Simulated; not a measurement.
Starting geometry of a relaxation: Ge2Se3, start arrangement: trigonal bipyramid, atoms in the order Ge-Se-Se-Ge-Se.

```xyz
5

Ge     1.4145     0.0000     0.0000
Se    -0.7072     1.2250     0.0000
Se    -0.7072    -1.2250     0.0000
Ge     0.0000     0.0000     2.0090
Se     0.0000     0.0000    -2.0090
```
Charge 0, spin multiplicity 1.

Describe the outcome of relaxing it with B3LYP (VWN5)-D3(BJ)/def2-TZVP, restricted.

After 17 energy evaluations the energy has fallen by 87.0 kcal/mol and it ends as a unit of GeSe2 + GeSe held by two equal long contacts, Ge1···Se2 and Ge1···Se3, of 3.36 Å. Against the start: No longer counted as bonds: Ge1–Se2 (2.45 → 3.36 Å), Ge1–Se3 (2.45 → 3.36 Å), Ge1–Ge4 (2.46 → 4.27 Å), Se2–Se5 (2.46 → 4.34 Å), Se3–Se5 (2.46 → 4.34 Å). The end point (Cs): not tested (no Hessian).

Final geometry:
```xyz
5

Ge     1.6013     0.0000    -1.0678
Se    -0.9668     1.2190     0.7199
Se    -0.9668    -1.2190     0.7199
Ge    -0.4222     0.0000     2.6956
Se     0.7546     0.0000    -3.0677
```

The multiplicity was held at 1; other spin states were not compared, and one may lie lower. Bonds are judged by distance (1.2 times the sum of covalent radii, 1.32 for bridging hydrogen, 1.5 where pieces are held stiffly; atoms across a flat four-ring of two O, N, S or halogen bridges, and doubly bridged s-block atoms, are not joined).
